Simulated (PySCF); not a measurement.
ClGeI (SMILES [Cl][Ge][I]), singlet, geometry from GFN2-xTB (core potentials on I).

The PySCF input:
```python
from pyscf import gto, scf, solvent

mol = gto.Mole()
mol.atom = '''
    Ge    0.50513499    0.58567599    1.05588004
    Cl    1.33515396    2.03340918   -0.30675896
    I    -0.73324409   -1.00584128   -0.53911810
'''
mol.basis = 'def2-svp'
mol.ecp = {'I': 'def2-svp'}
mol.verbose = 4
mol.build()

mf = scf.RHF(mol)
mf = mf.PCM()
mf.with_solvent.method = 'COSMO'
mf.with_solvent.eps = 8.93
mf.kernel()
mf.analyze()
```

### Question
What does this run give for the number of basis functions, total energy, nuclear repulsion energy, dipole moment, HOMO energy, HOMO-LUMO gap?

### Answer

```
Item                               Value
-------------------------  -------------
number of basis functions             76
total energy               -2831.1968 Eh
nuclear repulsion energy     359.3256 Eh
dipole moment                     2.78 D
HOMO energy                     -9.53 eV
HOMO-LUMO gap                    9.64 eV
```
